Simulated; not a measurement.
Valence configurations of the hassium ion Hs+ (all share [Rn]). Calculated with a radial shooting solver on a logarithmic mesh with Libxc functionals: Dirac Kohn-Sham, PBEsol, spin-unpolarised, spherical densities, finite nucleus; open shells are shared between the two j in proportion to 2j + 1; Fermi nuclear charge, rms radius 5.97 fm (estimated from 0.836 A^(1/3) + 0.57 fm). Order these by energy: 5f13.5 6d6 7s1.5; 5f14 6d5 7s1 7p1; 5f13 6d6 7s2; 5f14 6d7; 5f14 6d5 7s2; 5f12 6d6 7s2 7p1; 5f14 6d6 7s1; 5f14 6d4 7s2 7p1; 5f14 6d4.5 7s2 7p0.5; 5f13.5 6d5 7s2 7p0.5.

Answer. From the lowest, in eV above it: 5f14 6d5 7s2 0.000; 5f14 6d6 7s1 1.714; 5f14 6d4.5 7s2 7p0.5 3.511; 5f14 6d7 3.814; 5f14 6d4 7s2 7p1 7.385; 5f14 6d5 7s1 7p1 8.329; 5f13.5 6d6 7s1.5 20.213; 5f13.5 6d5 7s2 7p0.5 23.368; 5f13 6d6 7s2 40.393; 5f12 6d6 7s2 7p1 95.231. NIST lists [Rn] 5f14 6d5 7s2 as the ground configuration; this level of theory agrees among the configurations tried. The energies are those of spherical spin-averaged densities, not of single terms.

Timing: 10 timed runs behind this took 0.27 to 0.29 s of wall time each (median 0.28 s), on one thread (processor not recorded).
